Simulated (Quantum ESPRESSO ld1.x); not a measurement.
Species: the lawrencium ion Lr2+. Configuration: [Hg] 5f14 6p5 7s1 6d1 (not the ground configuration). All-electron calculation, Dirac Kohn-Sham, exchange-only B88, spin-unpolarised, spherical densities, point nucleus; open shells are shared between the two j in proportion to 2j + 1. Program: ld1.x of Quantum ESPRESSO 7.5.

Unscreened Slater integrals over Kohn-Sham orbitals (eV). Large and small components are both included.

F0(6d5/2,6d5/2): 10.175
F2(6d5/2,6d5/2): 5.3556
F4(6d5/2,6d5/2): 3.5362
F0(6d5/2,6d3/2): 10.462
F2(6d5/2,6d3/2): 5.4905
G2(6d5/2,6d3/2): 5.4732
G4(6d5/2,6d3/2): 3.6160
F0(6d5/2,7s1/2): 9.0035
G2(6d5/2,7s1/2): 3.7478
F0(6d5/2,5f7/2): 12.817
F2(6d5/2,5f7/2): 3.6737
F4(6d5/2,5f7/2): 1.8362
G1(6d5/2,5f7/2): 1.7600
G3(6d5/2,5f7/2): 1.3644
G5(6d5/2,5f7/2): 1.0389
F0(6d5/2,5f5/2): 12.862
F2(6d5/2,5f5/2): 3.5628
F4(6d5/2,5f5/2): 1.7499
G1(6d5/2,5f5/2): 1.5801
G3(6d5/2,5f5/2): 1.2536
G5(6d5/2,5f5/2): 0.96205
F0(6d3/2,6d3/2): 10.780
F2(6d3/2,6d3/2): 5.6709
F0(6d3/2,7s1/2): 9.1727
G2(6d3/2,7s1/2): 3.4971
F0(6d3/2,5f7/2): 13.496
F2(6d3/2,5f7/2): 4.1149
G3(6d3/2,5f7/2): 1.6346
G5(6d3/2,5f7/2): 1.2362
F0(6d3/2,5f5/2): 13.549
F2(6d3/2,5f5/2): 3.9990
G1(6d3/2,5f5/2): 1.9499
G3(6d3/2,5f5/2): 1.5091
F0(7s1/2,7s1/2): 8.3154
F0(7s1/2,5f7/2): 10.499
G3(7s1/2,5f7/2): 0.58592
F0(7s1/2,5f5/2): 10.528
G3(7s1/2,5f5/2): 0.55181
F0(5f7/2,5f7/2): 24.887
F2(5f7/2,5f7/2): 12.318
F4(5f7/2,5f7/2): 8.0491
F6(5f7/2,5f7/2): 5.9152
F0(5f7/2,5f5/2): 25.271
F2(5f7/2,5f5/2): 12.519
F4(5f7/2,5f5/2): 8.1864
G2(5f7/2,5f5/2): 12.494
G4(5f7/2,5f5/2): 8.1731
G6(5f7/2,5f5/2): 6.0095
F0(5f5/2,5f5/2): 25.673
F2(5f5/2,5f5/2): 12.741
F4(5f5/2,5f5/2): 8.3415

Timing: the run behind this took 0.91 s on one thread (processor not recorded).
